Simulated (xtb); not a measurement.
F2La, charge +1, singlet, geometry from GFN2-xTB of the parent state (such geometries of metal compounds can be far from the true shape) (the multiplicity is a formal guess); xtb with GFN2-xTB.

xtb was given this input:
```
$ xtb mol.xyz --gfn 2 --chrg 1 --uhf 0 --json

# file mol.xyz
3

La     0.35119851     0.23883053     0.07480380
F     -1.58633943     0.28362235    -1.33070388
F     -0.63791783    -1.79621569     0.85694648
```

Problem. Write the output that xtb gives for this input, abridged.

Solution. 
```
   ID    Z sym.   atoms
    1   57 La     1
    2    9 F      2, 3

           -------------------------------------------------
          |                Calculation Setup                |
           -------------------------------------------------

           -------------------------------------------------
          |                 G F N 2 - x T B                 |
           -------------------------------------------------

          ...................................................
          :                      SETUP                      :
          :.................................................:
          :  # basis functions                  18          :
          :  # atomic orbitals                  17          :
          :  # shells                            7          :
          :  # electrons                        16          :
          :  max. iterations                   250          :
          :  Hamiltonian                  GFN2-xTB          :
          :  restarted?                      false          :
          :  GBSA solvation                  false          :
          :  PC potential                    false          :
          :  electronic temp.          300.0000000     K    :
          :  accuracy                    1.0000000          :
          :  -> integral cutoff          0.2500000E+02      :
          :  -> integral neglect         0.1000000E-07      :
          :  -> SCF convergence          0.1000000E-05 Eh   :
          :  -> wf. convergence          0.1000000E-03 e    :
          :  Broyden damping             0.4000000          :
          :  net charge                          1          :
          :  unpaired electrons                  0          :
          ...................................................

 iter      E             dE          RMSdq      gap      omega  full diag
   1     16.7206972  0.167207E+02  0.802E+01    3.12       0.0  T
   2     -8.7889116 -0.255096E+02  0.386E+01   41.88       1.0  T
   3     -9.0154340 -0.226522E+00  0.261E+01   23.76       1.0  T
   4     -9.0101008  0.533320E-02  0.263E+01   24.06       1.0  T
   5     -9.1865184 -0.176418E+00  0.286E+01   16.83       1.0  T
   6     21.3302198  0.305167E+02  0.888E+01    4.99       1.0  T
   7     20.8814292 -0.448791E+00  0.870E+01    5.04       1.0  T
   8    -10.2014586 -0.310829E+02  0.111E+01    1.16       1.0  T
   9    -10.2056453 -0.418668E-02  0.110E+01    1.19       1.0  T
[...]
         :: total energy             -10.224343403585 Eh    ::
[...]
        12                         -0.6104678             -16.6117
        13                         -0.6089463             -16.5703
        14                         -0.6061648             -16.4946
        15                         -0.2970187              -8.0823
        16                         -0.1324383              -3.6038
        17                         -0.0165478              -0.4503
      -------------------------------------------------------------
                  HL-Gap            0.0521048 Eh            1.4178 eV
             Fermi-level           -0.7300621 Eh          -19.8660 eV

     #   Z          covCN         q      C6AA      α(0)
     1  57 La       1.215     1.013  1794.977   161.315
     2   9 F        0.607    -0.006     9.453     3.627
     3   9 F        0.607    -0.006     9.453     3.627

 Mol. C6AA /au·bohr⁶  :       2215.179370
 Mol. C8AA /au·bohr⁸  :     497201.164913
 Mol. α(0) /au        :        168.568664

Wiberg/Mayer (AO) data.
largest (>0.10) Wiberg bond orders for each atom

 ---------------------------------------------------------------------------
     #   Z sym  total        # sym  WBO       # sym  WBO       # sym  WBO
 ---------------------------------------------------------------------------
     1  57 La   1.888 --     2 F    0.944     3 F    0.944
     2   9 F    1.405 --     1 La   0.944     3 F    0.461
     3   9 F    1.405 --     1 La   0.944     2 F    0.461
 ---------------------------------------------------------------------------

Topologies differ in total number of bonds
Writing topology from bond orders to xtbtopo.mol

molecular dipole:
                 x           y           z       tot (Debye)
 q only:        0.699       0.475       0.149
   full:        1.361       0.926       0.290       4.248
molecular quadrupole (traceless):
                xx          xy          yy          xz          yz          zz
 q only:        0.332       0.431      -0.040       0.089       0.162      -0.292
  q+dip:        0.538       0.516      -0.171      -0.272       0.775      -0.367
   full:       -0.260      -1.260      -0.505      -2.184       2.477       0.765

           -------------------------------------------------
          | TOTAL ENERGY              -10.224343403585 Eh   |
          | GRADIENT NORM               0.011556282007 Eh/α |
          | HOMO-LUMO GAP               1.417842681256 eV   |
           -------------------------------------------------

normal termination of xtb
```
